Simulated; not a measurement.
Results of a calculation; reference values are marked as such.
Species: Tm+. Configuration: [Kr] 4d10 4f13 5s2 5p4 6s1 5d2 (not the ground configuration). Level of theory: scalar-relativistic Kohn-Sham, revPBE, spin-polarised, spherical densities, finite nucleus; open shells are filled with parallel spins first (spin-orbit coupling, left out, can overturn this in heavy ions); Fermi nuclear charge, rms radius 5.2256 fm (a radial shooting solver on a logarithmic mesh with Libxc functionals).

X-ray form factor f0, the Fourier transform of the density (f0(0) = 68):

| sin(theta)/lambda (1/angstrom) | f0 (electrons) |
|---|---|
| 0.05 | 67.022 |
| 0.1 | 64.511 |
| 0.15 | 61.266 |
| 0.2 | 57.829 |
| 0.25 | 54.421 |
| 0.3 | 51.122 |
| 0.4 | 45.030 |
| 0.5 | 39.748 |
| 0.6 | 35.239 |
| 0.8 | 28.091 |
| 1 | 22.984 |
| 1.25 | 18.847 |
| 1.5 | 16.284 |
| 2 | 12.790 |

Timing: the run behind this needed 0.35 s (wall time) on one thread (processor not recorded).
